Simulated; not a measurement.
All-electron atom: Ca in [Ar] 4s2.

Calculated with a radial shooting solver on a logarithmic mesh with Libxc functionals: non-relativistic Kohn-Sham, PBE, spin-polarised, spherical densities, point nucleus.

Energy parts (eV):
| part | energy |
|---|---|
| total | -18431.600 |
| kinetic | 18413.176 |
| electron-nucleus | -43635.809 |
| Hartree | 7764.994 |
| exchange-correlation | -973.961 |

Orbitals (lengths in bohr, moments of r in powers of bohr):
orbital	occ.	eigenvalue (eV)	<r>	<r^2>
1s	2	-3927.949	0.07737	0.008038
2s	2	-410.6676	0.3668	0.1592
2p	6	-334.4558	0.3286	0.1336
3s	2	-46.6862	1.162	1.559
3p	6	-28.0590	1.272	1.910
3d	0	-2.0688	2.326	7.618
4s	2	-3.7533	4.036	18.69
4p	0	-1.4185	5.397	33.93

The highest occupied level is 4s at -3.753 eV. Summed over all electrons, <r^2> = 53.09 bohr^2, which gives a Langevin (diamagnetic) susceptibility term of -42 x 10^-6 cm^3/mol. Virial ratio -V/T = 2.00100.

Cost: the calculation behind this needed 1.8 s of wall time on one thread (processor not recorded).
